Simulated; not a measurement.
The numbers below are computed, except where a source is named.
Species: La2+. Configuration: [Xe] 5d1. Code: a radial shooting solver on a logarithmic mesh with Libxc functionals. Model: scalar-relativistic Kohn-Sham, PBE, spin-polarised, spherical densities, point nucleus; open shells are filled with parallel spins first (spin-orbit coupling, left out, can overturn this in heavy ions).

Radial electron density D(r) = 4 pi r^2 rho(r):

| r (bohr) | D(r) (e/bohr) | spin D(r) |
|---|---|---|
| 0.0008813 | 2.088 | -0.0000109 |
| 0.001175 | 3.408 | -0.0000178 |
| 0.00158 | 5.573 | -0.0000290 |
| 0.002108 | 8.857 | -0.0000459 |
| 0.002834 | 13.96 | -0.0000721 |
| 0.00378 | 21.15 | -0.000109 |
| 0.005082 | 31.22 | -0.000159 |
| 0.006778 | 43.44 | -0.000221 |
| 0.009113 | 57.11 | -0.000292 |
| 0.01215 | 68.61 | -0.000366 |
| 0.01634 | 74.63 | -0.000455 |
| 0.02179 | 72.74 | -0.000606 |
| 0.0293 | 66.79 | -0.000893 |
| 0.03908 | 67.29 | -0.00113 |
| 0.05255 | 81.23 | -0.000143 |
| 0.07008 | 96.59 | 0.00491 |
| 0.09422 | 92.35 | 0.0174 |
| 0.1257 | 74.58 | 0.0330 |
| 0.169 | 75.20 | 0.0366 |
| 0.2254 | 84.07 | 0.0171 |
| 0.303 | 59.95 | -0.000830 |
| 0.4041 | 31.49 | 0.0293 |
| 0.539 | 33.04 | 0.0837 |
| 0.7246 | 30.59 | 0.0564 |
| 0.9665 | 15.44 | -0.0135 |
| 1.299 | 8.637 | 0.105 |
| 1.733 | 6.537 | 0.393 |
| 2.33 | 2.995 | 0.484 |
| 3.108 | 0.7758 | 0.290 |
| 4.178 | 0.1279 | 0.0928 |
| 5.573 | 0.01543 | 0.0146 |
| 7.493 | 0.0007529 | 0.000749 |

D(r) has 4 maxima, at r = 0.0176, 0.0771, 0.218, 0.608 bohr, and minima at 0.0338, 0.144, 0.448 bohr, inside which lie 1.97, 11.15, 28.99 electrons.

The calculation behind this needed 0.34 s of wall time on one thread (processor not recorded).
